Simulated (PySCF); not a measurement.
These are TPSSh-D3(BJ)/def2-TZVP // PBE0-D3(BJ)/def2-SVP run with PySCF 2.14.0 values and carry that method's errors. Gas-phase values, no solvent. One relaxed conformer stands for a flexible species; it need not be the lowest. Delta-SCF ions had no search for a lower state. 

Reference species (SMILES): `[SiH3]C([SiH3])([SiH3])[SiH3]` (neutral, multiplicity 1).

```
Quantity                                  Result
--------------------------------------  --------
vertical ionisation energy (Delta-SCF)  10.24 eV
HOMO–LUMO gap                            7.61 eV
```

Changed species: `C(CC)(CC)(CC)[SiH3]` (3 of 4 SiH3 replaced by C2H5; the reference has 0 of 4 SiH3 replaced by C2H5).

Question: What does the change do to the vertical ionisation energy (Delta-SCF) and HOMO–LUMO gap?

Answer: the vertical ionisation energy (Delta-SCF) decreases by 0.94 eV, to 9.30 eV; the HOMO–LUMO gap increases by 0.30 eV, to 7.91 eV.
